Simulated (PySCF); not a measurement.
**Removal energies of Po²⁺ from EOM-IP-GCCSD**

Reference: closed-shell Po²⁺, [Xe] 4f14 5d10 6s2 6p2; 6p1/2 filled at m_j = -1/2, +1/2; one electron is removed. Calculated with PySCF 2.14, two-component X2C-1e with screened spin-orbit coupling, x2c-TZVPPall-2c with one added diffuse shell each of s, p, d, f type (12s12p10d4f, 126 functions); frozen [Kr] 4d10 4f14; the 26 highest virtual spinors dropped; of the others 108 kept and the rest restored at second order. No Breit or QED terms. Binding energies in eV.

```csv
level,Koopmans
5d5/2,58.358
6s1/2,37.761
6p1/2,26.825
```

(1) How does correlation move these levels?

For comparison, the ionisation energy of Po²⁺ is 27.3 ± 0.7 eV (semi-empirical (NIST evaluation); NIST Atomic Spectra Database, ionization energies).

Only part of the computed levels is shown.

## Answers

(1) 5d5/2: second order 55.824, EOM-CCSD 56.562; 6s1/2: second order 37.686, EOM-CCSD 37.616; 6p1/2: second order 27.042, EOM-CCSD 27.247.

The PySCF run behind this lasted 19 s of wall time on 4 threads of Arm Neoverse V2. The host was shared with other jobs. Work shared with other runs, such as the integrals, isn't counted.
